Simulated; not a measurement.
H, configuration 2s1 (not the ground configuration). All-electron calculation, Dirac Kohn-Sham, PBE, spin-unpolarised, spherical densities, point nucleus. Program: a radial shooting solver on a logarithmic mesh with Libxc functionals.

X-ray form factor f0, the Fourier transform of the density (f0(0) = 1):

sin(theta)/lambda (1/angstrom),f0 (electrons)
0.05,0.472
0.1,0.013
0.15,-0.011
0.2,0.026
0.25,0.034
0.3,0.030
0.4,0.018
0.5,0.010
0.6,0.006
0.8,0.002
1,0.001
1.25,0.000
1.5,0.000
2,0.000

Cost: the calculation behind this took 0.04 s of wall time on one thread (processor not recorded).
